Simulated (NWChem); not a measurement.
|  | SMILES | formula | geometry optimised at |
|---|---|---|---|
| A | [F][Ta]([F])([F])([F])[Cl] | TaClF4 | PBE0/def2-SVP |
| B | F[Si](Cl)(Cl)Cl | SiCl3F | PBE-D3(BJ)/def2-SVP |
| C | N[Si](N)(N)Cl | SiN3H6Cl | PBE0/def2-SVP |
| D | [F][PbH] | PbHF, singlet | PBE0-D3(BJ)/def2-TZVP |

Question: Rank by dipole moment, lowest first, as NWChem gives it at B3LYP/def2-SVP; def2 core potentials past Kr. Flexible species stand in one conformer each, which need not be the lowest.

Answer: B (0.62 D), A (1.47 D), C (2.58 D), D (3.48 D)
